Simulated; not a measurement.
The numbers below are computed, except where a source is named.
Question: All-electron atom: the hassium ion Hs30+ in [Xe] 4f14 5d10 (the NIST ground configuration). Level of theory: Dirac Kohn-Sham, relativistic LDA (MacDonald-Vosko exchange, VWN5 correlation), spin-unpolarised, spherical densities, finite nucleus; Fermi nuclear charge, rms radius 5.97 fm (estimated from 0.836 A^(1/3) + 0.57 fm) (a radial shooting solver on a logarithmic mesh with Libxc functionals).

Spin-orbit splittings of the eigenvalues, e(l+1/2) - e(l-1/2), with zeta = 2 splitting/(2l+1) and mean radii in bohr:

| shell | occ. | splitting (eV) | zeta (eV) | <r> j=l-1/2 | <r> j=l+1/2 |
|---|---|---|---|---|---|
| 2p | 6 | 8662 | 5775 | 0.03412 | 0.04671 |
| 3p | 6 | 2083 | 1388 | 0.1061 | 0.1285 |
| 3d | 10 | 375.2 | 150.1 | 0.1097 | 0.1159 |
| 4p | 6 | 591.4 | 394.2 | 0.2405 | 0.2814 |
| 4d | 10 | 100.6 | 40.22 | 0.2726 | 0.2836 |
| 4f | 14 | 29.63 | 8.467 | 0.2621 | 0.2673 |
| 5p | 6 | ? | ? | 0.4823 | 0.5505 |
| 5d | 10 | 29.70 | 11.88 | 0.5694 | 0.5872 |

Estimate the 5p splitting.

Answer: 181.7 eV (zeta = 121.2 eV).

Time and hardware: the calculation behind this took 0.15 s of wall time on one thread (processor not recorded).
